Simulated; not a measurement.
Calculated with an electronic-structure code (gas phase, PBE0-D4/def2-TZVP geometries, no zero-point term in ΔE). CCSD(T)/CBS is the MP2 limit (def2-TZVPP, def2-QZVPP) plus CCSD(T) − MP2 in def2-TZVPP, frozen cores. This one scheme is used for every species. DFT in def2-TZVPP. Each species was taken in one conformer, which may not be the lowest.

Reaction (ligand exchange at the Si–S bond): `C=C(S)S[SiH2]F` + `C#CO` → `C#CO[SiH2]F` + `C=C(S)S`

```json
{"level": "ωB97X-V", "ΔE (kJ/mol)": "-39.4", "difference from CCSD(T)/CBS": "1.6"}
{"level": "B2PLYP", "ΔE (kJ/mol)": "-48.2", "difference from CCSD(T)/CBS": "-7.2"}
{"level": "PBE", "ΔE (kJ/mol)": "-31.7", "difference from CCSD(T)/CBS": "9.3"}
{"level": "r2SCAN", "ΔE (kJ/mol)": "-40.5", "difference from CCSD(T)/CBS": "0.5"}
{"level": "HF/def2-TZVPP", "ΔE (kJ/mol)": "-62.5", "difference from CCSD(T)/CBS": "-21.5"}
{"level": "MP2/def2-TZVPP", "ΔE (kJ/mol)": "-42.6", "difference from CCSD(T)/CBS": "-1.6"}
{"level": "CCSD(T)/def2-TZVPP", "ΔE (kJ/mol)": "-44.1", "difference from CCSD(T)/CBS": "-3.1"}
{"level": "SCS-MP2/def2-QZVPP", "ΔE (kJ/mol)": "-47.0", "difference from CCSD(T)/CBS": "-6.0"}
{"level": "HF/CBS(def2)", "ΔE (kJ/mol)": "-64.9", "difference from CCSD(T)/CBS": "-23.9"}
{"level": "MP2/CBS(def2)", "ΔE (kJ/mol)": "-39.5", "difference from CCSD(T)/CBS": "1.5"}
{"level": "CCSD(T)/CBS", "ΔE (kJ/mol)": "-41.0", "difference from CCSD(T)/CBS": "0"}
```

Largest T1 diagnostic among the species: 0.013.

From PBE to PBE0 (25 % exact exchange), in def2-TZVPP and without D4, ΔE moves by −3.3 kJ/mol. The D4 term adds +9.0 kJ/mol with B3LYP and +5.1 kJ/mol with PBE0; it sums over pairs of atoms, weighted by their polarisabilities, and B3LYP, whose exchange is more repulsive, gets the larger term.

B3LYP here is the variant with VWN-RPA as its local correlation; programs differ in this.

CCSD(T)/CBS has its own doubt, a few kJ/mol and more with outer-core shells, so smaller differences from it don't rank the levels.

Wall times of runs on species here (5 to 11 atoms): PBE0-D4/def2-TZVPP single point (4 runs), 0.45 to 11 s each on 2 to 4 threads; wB97X-V/def2-TZVPP single point (4 runs), 1.1 to 36 s each on 2 to 4 threads; CCSD(T)/def2-QZVPP single point, 33 s on 4 threads; PBE0-D4/def2-TZVP relaxation (4 runs), 3.5 s to 2.6 min each on 2 to 4 threads; PBE0-D4/def2-TZVP vibrational analysis (3 runs), 10 s to 4.3 min each on 2 to 4 threads; CCSD(T)/def2-TZVPP single point (4 runs), 2.7 s to 6.7 min each on 2 to 4 threads. They ran on various Arm Neoverse and Intel Xeon processors. The hosts were shared with other jobs. The program was a development build.
